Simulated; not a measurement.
All-electron atom: Zr3+ in [Kr] 4d1 (the NIST ground configuration). All-electron calculation, scalar-relativistic Kohn-Sham, LDA (Slater exchange, Perdew-Wang correlation), spin-polarised, spherical densities, point nucleus; open shells are filled with parallel spins first (spin-orbit coupling, left out, can overturn this in heavy ions). Program: a radial shooting solver on a logarithmic mesh with Libxc functionals.

Unscreened Slater integrals over Kohn-Sham orbitals (hartree). They are taken over the spin-up orbitals.

integral,value
"F0(4d,4d)",0.49357
"F2(4d,4d)",0.25110
"F4(4d,4d)",0.16466
"F0(4d,4p)",0.56127
"F2(4d,4p)",0.27291
"G1(4d,4p)",0.33609
"G3(4d,4p)",0.20487
"F0(4d,4s)",0.58047
"G2(4d,4s)",0.23590
"F0(4d,3d)",0.66519
"F2(4d,3d)",0.11291
"F4(4d,3d)",0.047730
"G0(4d,3d)",0.037064
"G2(4d,3d)",0.040763
"G4(4d,3d)",0.030420
"F0(4p,4p)",0.67081
"F2(4p,4p)",0.35319
"F0(4p,4s)",0.70588
"G1(4p,4s)",0.47760
"F0(4p,3d)",0.86961
"F2(4p,3d)",0.19771
"G1(4p,3d)",0.064296
"G3(4p,3d)",0.061539
"F0(4s,4s)",0.74802
"F0(4s,3d)",0.95336
"G2(4s,3d)",0.079547
"F0(3d,3d)",2.0156
"F2(3d,3d)",0.98564
"F4(3d,3d)",0.62456

Derived for the open shells (J is the average intra-shell exchange parameter used in DFT+U). 4d: Racah B = F2/49 - 5 F4/441 = 0.003258 hartree, C = 35 F4/441 = 0.01307 hartree, C/B = 4.01, F4/F2 = 0.656, J = (F2 + F4)/14 = 0.02970 hartree.

Time and hardware: the run behind this took 0.17 s of wall time on one thread (processor not recorded).
